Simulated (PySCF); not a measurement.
Screening by computed properties: pick the candidate that meets the target.

Species are written as SMILES; each is one conformer at its optimised geometry, gas phase, non-relativistic unless stated. Electronic properties by PySCF.

The conformers computed, where there is a choice (atom-mapped SMILES and torsion angles):
- `[CH:1]#[C:2][c:3]1[c:4]([Cl:5])[cH:6][cH:7][cH:8][c:9]1[CH:10]1[CH2:11][CH2:12]1`: C8–C9–C10–C11 -20°
- `[CH3:1][CH:2]([CH3:3])[c:4]1[cH:5][c:6]([F:7])[c:8]([F:9])[pH:10]1`: C1–C2–C4–C5 -9°

The conformers of `C=C(C)[C@H]1CBCCC1` and `[SiH3]N([SiH3])[C@@H]1CBCCC1` aren't listed.

(1) Wanted: lowest singlet excitation above 5.3 eV (TDDFT CAM-B3LYP/def2-SVPD) and static isotropic polarisability above 108 au (CAM-B3LYP/def2-SVPD), at PBE0-D3(BJ)/def2-SVP geometries. Which candidate meets both?
A. `[Br][Cu]<-[S]1CCCC1`
B. `N([C@H]1CCCBC1)([SiH3])[SiH3]`
C. `C#Cc1c(Cl)cccc1C1CC1`
D. `[C@@H]1(C(=C)C)CCCBC1`

(2) Wanted: HOMO–LUMO gap below 7.7 eV (CAM-B3LYP/def2-SVPD) and lowest triplet excitation (Tamm–Dancoff) below 4.5 eV (TDA CAM-B3LYP/def2-SVPD), at PBE0-D3(BJ)/def2-SVP geometries. Which candidate meets both?
A. `[Br][Cu]<-[S]1CCCC1`
B. `[SiH3]N([SiH3])[C@@H]1CBCCC1`
C. `C#Cc1c(Cl)cccc1C1CC1`
D. `C=C(C)[C@H]1CBCCC1`
E. `CC(C)c1cc(F)c(F)[pH]1`

Answers

(1) B. Computed values:
```csv
species,lowest singlet excitation,static isotropic polarisability
C#Cc1c(Cl)cccc1C1CC1,4.87 eV,140.1 au
[Br][Cu]<-[S]1CCCC1,5.08 eV,109.2 au
N([C@H]1CCCBC1)([SiH3])[SiH3],5.61 eV,129.8 au
[C@@H]1(C(=C)C)CCCBC1,5.82 eV,106.1 au
```

(2) E. Computed values:
| species | HOMO–LUMO gap | lowest triplet excitation (Tamm–Dancoff) |
| --- | --- | --- |
| CC(C)c1cc(F)c(F)[pH]1 | 7.60 eV | 2.88 eV |
| C#Cc1c(Cl)cccc1C1CC1 | 7.78 eV | 3.44 eV |
| [Br][Cu]<-[S]1CCCC1 | 7.99 eV | 4.77 eV |
| [SiH3]N([SiH3])[C@@H]1CBCCC1 | 8.38 eV | 5.30 eV |
| C=C(C)[C@H]1CBCCC1 | 8.66 eV | 4.33 eV |

Time and hardware: 5 timed runs behind this (TDDFT CAM-B3LYP/def2-SVPD; inputs of 15 to 25 atoms) took 54 s to 11 min of wall time each (median 6.8 min), on 1 to 2 threads of various AMD EPYC and Arm Neoverse processors. The hosts were shared with other jobs.
